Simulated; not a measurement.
B7C2⁻. Charge -1, multiplicity 1. Geometry B3LYP-D4/def2-SVPD, basis def2-TZVPD.

```xyz
9

B     0.863    0.422   -1.617
B    -1.260   -0.554    1.494
B    -0.981   -0.234   -1.588
B     1.368    0.381    1.452
B     1.367    0.490   -0.080
B     0.083   -0.133    2.261
B    -1.371   -0.483   -0.037
C    -0.096    0.153   -2.608
C     0.026   -0.042    0.722
```

```tsv
run	HOMO (eV)	LUMO (eV)
A	-0.85	0.97
B	-1.15	1.40
C	-0.93	1.12
D	-1.52	1.77
```

HSE06 is defined as in plane-wave codes, on full-range PBE exchange. Another isomer (singlet) lies 1.31 eV lower at PBE0-D4/def2-TZVPD; other spin states weren't run for this one.

**Question.** The runs used HSE06, PBE, PBE0, r2SCAN. Estimate which is which.

**Answer.** A PBE (0 % exact exchange); B HSE06 (range-separated); C r2SCAN (0 % exact exchange); D PBE0 (25 % exact exchange). Exact exchange lowers occupied and raises empty levels; among semilocal functionals meta-GGAs tend to open the gap a little, and such runs are hard to tell apart. The gap grows from 1.82 eV (PBE) to 3.30 eV (PBE0). The restricted singlet is unstable towards broken spin symmetry in Hartree–Fock (as tested in another run); at PBE-D4/def2-TZVPD, HSE06-D4/def2-TZVPD, r2SCAN-D4/def2-TZVPD, PBE0-D4/def2-TZVPD this wasn't settled.

Cost: 4 timed runs behind this (inputs of 9 atoms) needed 4.9 to 8.5 s of wall time each, on 4 threads of Arm Neoverse V2. Among them: PBE-D4/def2-TZVPD single point, 4.9 s; PBE0-D4/def2-TZVPD single point, 7.5 s; r2SCAN-D4/def2-TZVPD single point, 8.5 s. This isn't a like-for-like benchmark. The hosts were shared with other jobs. The program was a development build.
